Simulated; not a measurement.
Computed with an electronic-structure code on PBE0-D4/def2-TZVP structures; ΔE is electronic, products minus reactants. CBS: MP2 limit from def2 TZ/QZ plus the TZ coupled-cluster correction, frozen cores. This one scheme is used for every species. For Ge outer-core shells are correlated without core-valence functions, which leaves a few kJ/mol of doubt a bond. Scalar relativity is left out up to krypton. One conformer a species, not always the lowest.

Consider the cleavage of the Si–Ge bond: `N[SiH](Cl)[GeH2][F]` + `C=N` → `C=N[SiH](N)Cl` + `[F][GeH3]`.

`N[SiH](Cl)[GeH2][F]`:

```xyz
10

N    -0.326   -1.775    0.218
Si   -0.658   -0.286   -0.525
Cl   -0.194   -0.175   -2.550
Ge    0.698    1.431    0.422
F     0.326    1.549    2.128
H     0.615   -2.083    0.399
H    -0.967   -2.549    0.146
H    -2.115   -0.044   -0.428
H     2.202    1.107    0.352
H     0.420    2.825   -0.162
```

`C=N`:

```xyz
5

C     0.129    0.103   -0.353
N    -0.373    0.359    0.774
H     0.425   -0.895   -0.696
H     0.291    0.923   -1.056
H    -0.471   -0.490    1.332
```

`C=N[SiH](N)Cl`:

Cartesian coordinates in Å:
```
C 0.998 1.296 -1.174
N 0.948 0.607 -0.125
Si -0.450 -0.022 0.674
N -0.431 -1.711 0.849
Cl -2.166 0.420 -0.389
H 1.963 1.630 -1.571
H 0.110 1.599 -1.748
H -0.501 0.642 1.991
H 0.290 -2.160 1.391
H -0.760 -2.300 0.102
```

`[F][GeH3]`:

Cartesian coordinates in Å:
```
F 1.522 -0.378 0.515
Ge -0.084 0.021 -0.028
H -0.949 0.128 1.233
H 0.034 1.355 -0.774
H -0.524 -1.127 -0.946
```

```csv
level,ΔE (kJ/mol)
SCS-MP2/def2-TZVPP,-51.2
CCSD(T)/def2-TZVPP,-43.9
```

(1) What does CCSD(T)/CBS give? (Best estimate.)

Largest T1 diagnostic among the species: 0.012.

Answers

(1) Computed: -42.8 kJ/mol. The listed levels differ from it by -8.4, -1.1 kJ/mol.

From PBE to PBE0 (25 % exact exchange), in def2-TZVPP and without D4, ΔE moves by −6.4 kJ/mol. In def2-TZVPP, CCSD(T) changes the Hartree–Fock value by +15.1 kJ/mol (the triples alone add +0.9 kJ/mol) and MP2 changes it by +7.5 kJ/mol.

CCSD(T)/CBS has its own doubt, a few kJ/mol and more with outer-core shells, so smaller differences from it don't rank the levels.

Wall times of runs on species here (5 to 10 atoms): PBE0-D4/def2-TZVPP single point (4 runs), 0.8 to 3.1 s each; PBE0-D4/def2-TZVP relaxation (4 runs), 8.5 to 68 s each; PBE0-D4/def2-TZVP vibrational analysis (3 runs), 11 s to 2.2 min each; CCSD(T)/def2-TZVPP single point (4 runs), 2.5 s to 2.4 min each. They ran on 2 to 4 threads of Arm Neoverse V2 or Intel Xeon Platinum 8581C (where recorded). Some hosts were shared, so the times are rough. The program was a development build.
